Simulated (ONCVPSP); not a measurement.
How hard is this Sm ONCV potential?

* Element: Sm
* Generator: ONCVPSP 4.0.1
* Type: optimised norm-conserving Vanderbilt (ONCV)
* Functional: PBEsol
* Relativity: scalar-relativistic
* Frozen core: [Kr] 4d10 5s2
* Valence charge: 14
* Reference configuration: 4f6 5p6 6s1 (charge +1)
* Partial waves: 6s: rc 3.55 bohr, ncon 4, nbas 8, qcut 1.8 1/bohr, 1 projector; 5p: rc 2.50 bohr, ncon 4, nbas 8, qcut 6.3 1/bohr, 1 projector; d scattering state at 0.03 Ha: rc 3.55 bohr, ncon 4, nbas 8, qcut 2.5 1/bohr, 2 projectors, debl 1.2 Ha; 4f: rc 0.80 bohr, ncon 4, nbas 8, qcut 12.8 1/bohr, local
* Local potential: the f channel
* Core correction: none

In the d channel the program set the typed energies aside and used -0.265, 0.935 Ha.

Question: For each optimised wave give the share of its norm inside rc, the residual kinetic energy above qcut (Ha) and the cutoffs (Ha) for errors of 10, 1, 0.1 and 0.01 mHa per electron.

Answer:

```
         wave  norm inside rc  residual KE  10 mHa  1 mHa  0.1 mHa     0.01 mHa
           6s           0.431      1.2e-03     0.9    1.8      9.4         13.3
           5p           0.915      1.2e-08     4.6    6.1     11.7         14.5
d projector 1           0.767      1.3e-02     3.5   15.3     19.0         24.9
d projector 2           0.335      1.2e-01     5.5   19.1     23.8         27.7
           4f           0.462      1.7e-01   370.1  432.4    573.8  not reached
```

The occupied waves need 432 Ha and 574 Ha for 1 and 0.1 mHa. Note: ghosts flagged at negative energy: s at -725.5 eV, s at -83.6 eV, p at -274.8 eV, d at -186.2 eV; GHOST(+) flagged for d at 184.3 eV. A true bound ghost makes a file unfit for plane-wave use. Tests left out (the all-electron energies of this program are off by 10 to 40 meV for near-neutral 4f atoms).

Timing: the ONCVPSP run behind this took 5.5 s on one thread (processor not recorded).
